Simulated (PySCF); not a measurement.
Molecule: `FC[SiH2]O[SiH2][SiH3]`, CH$_{9}$FOSi$_{3}$.

Bonds (- single, = double, # triple, : aromatic): F1-C2 1.388 Å, C2-Si3 1.894 Å, Si3-O4 1.656 Å, O4-Si5 1.672 Å, Si5-Si6 2.349 Å. C2 carries H7, H8; Si3 carries H9, H10; Si5 carries H11, H12; Si6 carries H13, H14, H15.

Geometry PBE0-D3(BJ)/def2-SVP throughout; GIAO in PySCF 2.14.0 with density-fitted response routines, gas phase, one conformer, non-relativistic; equivalent atoms averaged; basis pcSseg-1.

Task: How do the shifts δ (against CFCl3, TMS, H2O at the same level) depend on the functional? (a selection of nuclei; ppm; last column core-seconds on shared hosts with different chips, so compare them loosely; the GGAs took longer than the global hybrids here, which isn't the general rule, and the cause wasn't traced)

Result: 
```csv
functional,kind,F1,C2,Si5,Si6,O4,H11/H12,H9/H10,H7/H8,H13/H14/H15,core-s
HF,Hartree–Fock,-256.4,70.9,-23.7,-93.6,-12.9,4.78,4.41,4.29,3.35,9.6
LDA,LDA,-328.4,85.7,-11.3,-123.0,19.7,5.99,5.41,4.92,3.73,19
PBE,GGA,-313.4,81.9,-16.7,-113.8,13.9,5.70,5.15,4.75,3.59,24
BLYP,GGA,-310.2,83.0,-20.9,-111.5,18.2,5.50,5.00,4.72,3.49,24
BP86,GGA,-314.7,81.9,-16.3,-111.9,12.0,5.65,5.13,4.74,3.59,24
OPBE,GGA,-300.1,77.3,-14.8,-105.5,5.9,5.60,5.06,4.66,3.58,25
KT2,GGA,-317.2,79.4,-13.7,-111.3,7.9,5.67,5.11,4.70,3.55,21
KT3,GGA,-301.8,77.5,-17.7,-104.3,7.5,5.41,4.88,4.61,3.42,20
B97-D,GGA,-302.8,79.9,-19.4,-104.7,8.8,5.40,4.91,4.68,3.46,20
B3LYP,global hybrid,-297.6,80.4,-20.2,-107.4,9.5,5.32,4.85,4.59,3.46,15
PBE0,global hybrid,-296.8,78.7,-16.6,-108.1,3.5,5.44,4.94,4.58,3.54,16
mPW1PW91,global hybrid,-295.8,78.6,-16.4,-105.9,2.8,5.38,4.89,4.56,3.52,15
WP04,global hybrid,-280.8,80.6,-21.4,-89.6,-1.0,4.57,4.19,4.37,3.02,17
B97-2,global hybrid,-292.0,77.7,-18.0,-103.7,1.6,5.31,4.82,4.55,3.47,17
BHandHLYP,global hybrid,-280.7,77.0,-20.7,-101.9,0.4,5.07,4.64,4.45,3.40,16
CAM-B3LYP,range-separated hybrid,-290.5,80.4,-19.1,-107.9,6.7,5.26,4.82,4.59,3.45,22
wB97X-D,range-separated hybrid,-290.4,78.6,-17.3,-106.5,-0.1,5.31,4.85,4.53,3.52,21
LC-wPBE,range-separated hybrid,-279.9,78.8,-15.2,-105.7,-4.1,5.22,4.79,4.54,3.46,30
```

Task: Which nucleus among those listed moves most, in ppm?

Result: F1 (fluorine on an sp3 carbon): from -328.4 ppm with LDA to -256.4 ppm with HF. The smallest spread is 0.63 ppm, at H7/H8. Proton shifts span only some 12 ppm, so a few tenths of a ppm matter as much there as several ppm in carbon.
